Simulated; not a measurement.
Born–Oppenheimer molecular dynamics of AsH4Si (6 atoms, charge -1, multiplicity 1). It starts at the highest image of a converged band, a first-order saddle point between two minima.

Computed with RKS BLYP-D4/def2-TZVP.

```yaml
ensemble: NVE (velocity Verlet)
time_step: 0.5 fs
steps_asked: 200
starting_velocities_drawn_for: 100 K
seed: 9706
```

First frame:

```xyz
6
Properties=species:S:1:pos:R:3
Si 0.153 -0.830 0.245
As -0.112 1.430 -0.770
H 1.215 -1.336 -0.702
H -1.051 -1.746 -0.036
H 0.725 0.558 0.809
H -0.931 1.924 0.455
```

**Question.** What does the run give?

**Answer.** The run went to its last step.

- steps done: 200
- time covered: 100 fs
- mean temperature over the second half: 1106 K
- spread of the potential energy over the second half: 42.5 meV per atom
- mean potential energy of the second half above the start: -86.7 meV per atom

The conserved energy stayed within 0.24 meV per atom of its start (net change -0.043 meV per atom), so the integration is sound. The system heated up, since it started high on the potential surface and ran downhill. A run of 0.1 ps of so small a system gives no equilibrium averages. The orbitals stay closed-shell, which can raise the energy where a bond breaks towards radicals; this wasn't checked here. Limits of this set-up: an anion without diffuse functions, the dipole of an ion depends on the origin.

**Question.** What happens to the structure?

**Answer.** The step under study would form Si1–H5 and break As2–H5. These pairs go: Si1–H5 1.60 → 2.67 Å, As2–H5 1.99 → 1.68 Å. In the last frame they stand as before the step (other bonds may differ from the relaxed reactants and products). It ends as one piece, AsH4Si (total charge -1). Pairs count as bonded within 1.25 times the sum of covalent radii (0.12 Å more for H–H). Another seed would give other details.

**Question.** How do temperature and energy run in time?

**Answer.** 
```
time (fs)  T (K)  potential energy less start (eV)  conserved less start (meV/atom)
      0.0    100                             0.000                             0.00
      8.0     86                             0.008                             0.01
     16.0    497                            -0.205                             0.04
     24.0   1821                            -0.891                            -0.11
     32.0   1514                            -0.731                             0.02
     40.0   1627                            -0.790                            -0.12
     48.0    507                            -0.211                             0.00
     56.0    844                            -0.385                            -0.08
     64.0   1678                            -0.817                            -0.13
     72.0   1661                            -0.807                            -0.03
     80.0   1311                            -0.626                            -0.03
     88.0    365                            -0.136                             0.06
     96.0   1107                            -0.522                            -0.13
```

The run took 2.8 min on 2 threads of Intel(R) Xeon(R) 6975P-C (Granite Rapids), with other jobs on the host, peak memory 0.18 GiB.
